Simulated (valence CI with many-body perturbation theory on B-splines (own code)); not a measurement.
The numbers below are computed, except where a source is named.
Db⁵⁵⁺: what the settings do

Method: configuration interaction combined with many-body perturbation theory (CI+MBPT): four valence electrons over a frozen Dirac-Fock core [Kr] 4d10, a basis of 5 s, 5 p, 5 d, 5 f, 2 g functions for each j, with the one-electron correlation potential Σ1 (screened to all orders), the two-electron term Σ2, the three-electron term Σ3, Breit, model QED; selected single and double excitations, second order for the rest (own B-spline code, finite nucleus).

No measured spectrum was set against this ion. As an estimate, large intervals hold to a few tenths of a per cent, small ones and those within an open d or f shell to about a per cent. Only levels of the ground parity were solved; by the run's estimate the other parity begins above the list, which can be wrong where configurations are misplaced. The start configuration was taken from a lighter ion of the sequence.

The reference run has the lowest level (4f5/2^4) J=4 and an ionisation energy of 3247.92 eV. Its largest variational space holds 9563 state functions.

Levels are named by their leading jj configuration (3d3/2^4 stands for four electrons in 3d with j = 3/2), which in mixed levels can hold well under half, so a name can repeat and another be missing. Letters in brackets count levels of one name in rising energy.

Changed runs:
A. correlating orbitals by l 2 2 3 3 2 → 1 5 5 0 3; Breit term on → off; QED terms on → off
B. correlating orbitals by l 2 2 3 3 2 → 1 4 1 0 0
C. correlating orbitals by l 2 2 3 3 2 → 2 2 1 1 0; QED terms on → off
D. start configuration 4f4 → 4s4 (bad on purpose)

Excitation energies of the reference run in cm⁻¹, and shifts in cm⁻¹:

```tsv
Level	Reference	A	B	C
(4f5/2^4) J=2	54462	-2566	+823	+724
(4f5/2^4) J=0	173316	-5280	+2570	+2158
(4f5/2^3 4f7/2) J=5 [a]	211505	+6905	-605	-1356
(4f5/2^3 4f7/2) J=4 [a]	242578	+5507	-113	-909
(4f5/2^3 4f7/2) J=1 [a]	256341	+2800	+37	-768
(4f5/2^3 4f7/2) J=6 [a]	260975	+11243	-527	-1381
(4f5/2^3 4f7/2) J=7	268557	+13439	-753	-1605
(4f5/2^3 4f7/2) J=3 [a]	271213	+5365	+247	-608
(4f5/2^3 4f7/2) J=8	273690	+16005	-889	-1747
(4f5/2^3 4f7/2) J=2 [a]	275011	+4103	+266	-576
(4f5/2^3 4f7/2) J=3 [b]	282464	+3665	+405	-470
(4f5/2^3 4f7/2) J=2 [b]	295538	+4647	+533	-394
Ionisation energy (eV)	3247.92	+1.65	-0.27	-0.58
```

Run D: It gave no result: a shell was given more electrons than it holds. The program said: "a valence shell holds more than 4l+2 electrons".

Run times: 4 of the runs behind this needed 61 to 84 s of wall time each, on one thread of Arm Neoverse N1. The hosts were shared, so the times are rough.
